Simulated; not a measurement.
F IV, 6 electrons, occupied as 1s1.75 2s2 2p2 3p0.25 (fractional occupations, a model configuration).

Calculated with a radial shooting solver on a logarithmic mesh with Libxc functionals: non-relativistic Kohn-Sham, PBE, spin-polarised, spherical densities, point nucleus; open shells are filled with parallel spins first.

Energy parts (eV):
| part | energy |
|---|---|
| total | -2414.810 |
| kinetic | 2410.966 |
| electron-nucleus | -5390.471 |
| Hartree | 778.630 |
| exchange-correlation | -213.934 |

Orbitals (lengths in bohr, moments of r in powers of bohr):
orbital  occ.  eigenvalue (eV)    <r^2>
1s up       1        -768.3666  0.04110
1s down  0.75        -759.0212  0.04113
2s up       1         -98.6166   0.8544
2s down     1         -92.4200   0.8936
2p up       2         -80.9334   0.7666
2p down     0         -74.2927   0.8213
3s up       0         -28.8186    6.716
3p up    0.25         -24.5357    7.512
3d up       0         -19.2811    7.740

The highest occupied level is 3p up at -24.536 eV. The configuration is held as typed, so some empty levels lie below it. Spin moment in Bohr magnetons: 2.5. The electron density at the nucleus is 411.9 e/bohr^3. Summed over all electrons, <r^2> = 5.231 bohr^2, which gives a Langevin (diamagnetic) susceptibility term of -4.14 x 10^-6 cm^3/mol.

Time and hardware: the run behind this needed 0.13 s of wall time on one thread (processor not recorded).
